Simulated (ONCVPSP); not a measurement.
**LDA (Perdew-Wang 92) ONCV dataset for barium (Ba), scalar-relativistic all-electron reference.**

ONCVPSP 4.0.1 input, shortened (lines: element, Z, core and valence counts, functional; n l f; lmax; l rc ep ncon nbas qcut; lloc lpopt rc5 dvloc0; l nproj debl; icmod fcfact rcfact), LDA (Perdew-Wang 92), scalar-relativistic:

```
  Ba 56.00   11    1  -001012      upf
    1    0    2.00
    2    0    2.00
    2    1    6.00
    3    0    2.00
    3    1    6.00
    3    2   10.00
    4    0    2.00
    4    1    6.00
    4    2   10.00
    5    0    2.00
    5    1    6.00
    6    0    1.50
    2
    0    3.80    0.00    3    6    2.10
    1    3.85    0.21    4    9    2.10
    2    3.90    0.07    4    7    2.70
    4    5    2.55   -1.00
    0    1    0.90
    1    2    2.30
    2    2    0.40
    3    5.00    1.00
```

All-electron outer shells of the reference configuration (LDA (PZ), scalar-relativistic, ld1.x):

| shell | level (eV) | outermost node (bohr) | outermost maximum (bohr) |
| --- | --- | --- | --- |
| 6s | -5.52 | 1.96 | 3.95 |

Task: Is a potential produced?

Result: No. ONCVPSP 4.0.1 stopped with "ERROR pspot: first pseudo wave function has node, program will stop": the optimised pseudo-wave of the first projector has a node, so the radial equation cannot be inverted for a potential. It happened in the s channel.

Timing: the ONCVPSP run behind this lasted 0.55 s of wall time on one thread (processor not recorded).
